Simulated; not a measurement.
Values are calculated unless marked as measured or tabulated.
Species: No. Configuration: [Rn] 5f13 6d1 7s2 (not the ground configuration). Level of theory: scalar-relativistic Kohn-Sham, PBE, spin-unpolarised, spherical densities, point nucleus (a radial shooting solver on a logarithmic mesh with Libxc functionals).

Local quantities along the radius. ELF = 1/(1 + alpha^2) is the electron localisation function; alpha = (tau - tau_W)/tau_unif compares the Pauli kinetic energy density with that of the uniform gas; s = |grad rho|/(2 (3 pi^2)^(1/3) rho^(4/3)) is the reduced gradient; r v_xc is r times the local exchange-correlation potential (hartree bohr); -r V(r) is the screened charge that the Kohn-Sham potential presents (atomic units). tau is taken from the large components.

r (bohr)     ELF    alpha       s   r v_xc  -r V(r)
0.0004924  1.000  0.01281   1.420  -0.1490    101.7
0.0005778  1.000  0.01381   1.291  -0.1566    101.6
0.0006781  1.000  0.01499   1.179  -0.1652    101.5
0.0007958  1.000  0.01638   1.083  -0.1750    101.4
0.0009338  1.000  0.01804  0.9994  -0.1866    101.3
0.001096   1.000  0.02006  0.9283  -0.1999    101.2
0.001296   0.999  0.02269  0.8654  -0.2162    101.0
0.001521   0.999  0.02584  0.8158  -0.2337    100.8
0.001785   0.999  0.02985  0.7755  -0.2533    100.6
0.002095   0.999  0.03507  0.7438  -0.2749    100.4
0.002458   0.998  0.04199  0.7202  -0.2983    100.1
0.002885   0.997  0.05139  0.7045  -0.3231    99.78
0.003386   0.996  0.06447  0.6965  -0.3491    99.40
0.003973   0.993  0.08317  0.6960  -0.3755    98.96
0.004662   0.988   0.1107  0.7027  -0.4018    98.46
0.005471   0.977   0.1524  0.7162  -0.4270    97.88
0.006472   0.953   0.2212  0.7359  -0.4512    97.17
0.007595   0.904   0.3258  0.7560  -0.4712    96.41
0.008913   0.806   0.4899  0.7696  -0.4878    95.54
0.01046    0.650   0.7338  0.7623  -0.5011    94.54
0.01227    0.478    1.046  0.7141  -0.5121    93.41
0.0144     0.362    1.327  0.6117  -0.5238    92.13
0.0169     0.336    1.406  0.4728  -0.5471    90.68
0.01984    0.399    1.226  0.3501  -0.5982    89.08
0.02328    0.531   0.9402  0.2882  -0.6745    87.29
0.02732    0.664   0.7107  0.2902  -0.7559    85.30
0.03206    0.740   0.5928  0.3351  -0.8253    83.07
0.03792    0.739   0.5948  0.4037  -0.8743    80.47
0.0445     0.647   0.7379  0.4627  -0.8936    77.74
0.05222    0.480    1.041  0.4707  -0.8917    74.75
0.06129    0.358    1.340  0.3815  -0.8935    71.50
0.07192    0.385    1.265  0.2472  -0.9556    68.04
0.0844     0.539   0.9241  0.1966   -1.085    64.36
0.09904    0.675   0.6932  0.2490   -1.199    60.46
0.1162     0.688   0.6739  0.3496   -1.248    56.34
0.1364     0.546   0.9127  0.4316   -1.221    52.05
0.1601     0.352    1.357  0.3826   -1.165    47.61
0.1893     0.367    1.314  0.2029   -1.227    42.94
0.2222     0.572   0.8646  0.1648   -1.403    38.52
0.2607     0.704   0.6492  0.2656   -1.519    34.16
0.306      0.674   0.6962  0.4157   -1.500    29.96
0.3591     0.475    1.051  0.5359   -1.367    26.00
0.4214     0.296    1.544  0.4551   -1.230    22.25
0.4945     0.393    1.242  0.2577   -1.296    18.84
0.5803     0.599   0.8181  0.2529   -1.427    15.65
0.681      0.632   0.7636  0.3507   -1.468    12.69
0.7991     0.550   0.9051  0.4403   -1.423    10.06
0.9378     0.469    1.063  0.4840   -1.354    7.854
1.109      0.463    1.078  0.5092   -1.301    6.001
1.302      0.497    1.005  0.5746   -1.253    4.625
1.528      0.494    1.013  0.7031   -1.172    3.553
1.793      0.408    1.205  0.8766   -1.052    2.723
2.104      0.272    1.638   1.033  -0.9220    2.089
2.469      0.185    2.096   1.072  -0.8207    1.621
2.897      0.204    1.977   1.008  -0.7739    1.299
3.4        0.331    1.423   1.032  -0.7663    1.088
3.99       0.462    1.080   1.252  -0.7343   0.9136
4.682      0.435    1.139   1.676  -0.6503   0.7400
5.539      0.240    1.778   2.376  -0.5454   0.5837
6.5        0.074    3.550   3.405  -0.4716   0.4867
7.628      0.014    8.309   5.024  -0.4047   0.4099
8.951      0.002    20.87   7.612  -0.3230   0.3246
10.5       0.000    52.13   11.84  -0.2369   0.2374
12.33      0.000    126.6   19.21  -0.1621   0.1622

On this mesh the ELF has minima near r = 0.017, 0.061, 0.16, 0.42, 2.5 bohr, which separate the shells, and maxima near 0.032 (0.74), 0.12 (0.69), 0.26 (0.70), 0.68 (0.63), 1.3 (0.50), 4.0 (0.46).

Self-consistent cycle (total energy in hartree, residual of the potential): 1: -36588.78785, 2e+01; 2: -36594.03480, 8e+00; 3: -36592.89824, 2e+00; 4: -36592.18450, 3e-01; 5: -36592.20243, 1e-01; 6: -36592.20862, 2e-02; 7: -36592.21026, 1e-02; 8: -36592.21027, 7e-04; 9: -36592.21029, 2e-03; 10: -36592.21030, 8e-05; 11: -36592.21030, 2e-05; 12: -36592.21030, 2e-06; 13: -36592.21030, 1e-07; 14: -36592.21030, 5e-09.

Timing: the calculation behind this took 0.29 s of wall time on one thread of Arm Neoverse N1. The host was shared with other jobs.
